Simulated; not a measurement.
Q: Charge is removed step by step from the 4d level of the palladium ion Pd3+, starting from [Kr] 4d7. Method: scalar-relativistic Kohn-Sham, PBEsol, spin-unpolarised, spherical densities, finite nucleus; Fermi nuclear charge, rms radius 4.5318 fm; computed with a radial shooting solver on a logarithmic mesh with Libxc functionals. At the starting occupation the eigenvalue is -41.622 eV. Estimate the energy to remove one whole electron from this level, the eigenvalue at the end, and how far E(n) bends from a straight line.

A: Delta-SCF 49.324 eV; final eigenvalue -57.240 eV; the deviation from the straight line is -1.952 eV at 0.5 electron removed, the largest on the grid computed. Slater's transition state (half an electron removed) gives 49.280 eV. Integrating minus the eigenvalue over the occupation (Janak's theorem) gives 49.330 eV. In this scalar-relativistic scheme the density is built from large components alone, so the theorem holds only approximately. The mean slope of the eigenvalue, de/dn, is 15.6 eV per electron. Ionisation energy of Pd3+ in the NIST Atomic Spectra Database: 46 eV (theoretical).

Beside tabulated values, note that spin-unpolarised runs miss the spin-polarisation part of the exchange energy of open shells.

Cost: 5 timed runs behind this needed 0.11 to 0.13 s of wall time each (median 0.12 s), on one thread (processor not recorded).
